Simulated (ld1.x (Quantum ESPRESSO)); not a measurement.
# Rb (Z = 37): ultrasoft pseudisation with revPBE, scalar-relativistic reference atom.

ld1.x (Quantum ESPRESSO) 7.5 input, shortened:

```
&input
   title='Rb', zed=37., rel=1, dft='REVPBE', iswitch=3,
   config='[Kr] 4d-2 5s1 5p0'
 /
 &inputp
   pseudotype=3, tm=.true., lloc=-1, rcloc=2.80,
   nlcc=.false.,
   which_augfun='PSQ', rmatch_augfun=1.65
 /
5
4S  1  0   2.00   0.00  1.90  2.00  0.0
5S  2  0   1.00   0.00  1.90  2.00  0.0
4P  2  1   6.00   0.00  2.60  3.45  0.0
5P  3  1   0.00   0.00  2.60  3.45  0.0
4D  3  2  -2.00   0.15  2.50  2.70  0.0
 &test
   configts(1)='4s2 4p6 5s1 5p0'
 /
```

All-electron outer shells of the reference configuration (revPBE, scalar-relativistic, ld1.x):

```csv
shell,level (eV),outermost node (bohr),outermost maximum (bohr)
3d,-103.95,–,0.39
4s,-31.91,0.62,1.27
4p,-15.98,0.64,1.42
5s,-2.18,1.79,4.49
5p,-0.76,2.21,6.21
```

**Question.** Is a potential produced?

**Answer.** No. ld1.x (Quantum ESPRESSO) 7.5 stopped with "chargeps: negative rho": the spherical valence density built from the smooth waves and the augmentation charge turned negative at some radius.

The calculation behind this lasted 0.18 s of wall time on one thread (processor not recorded).
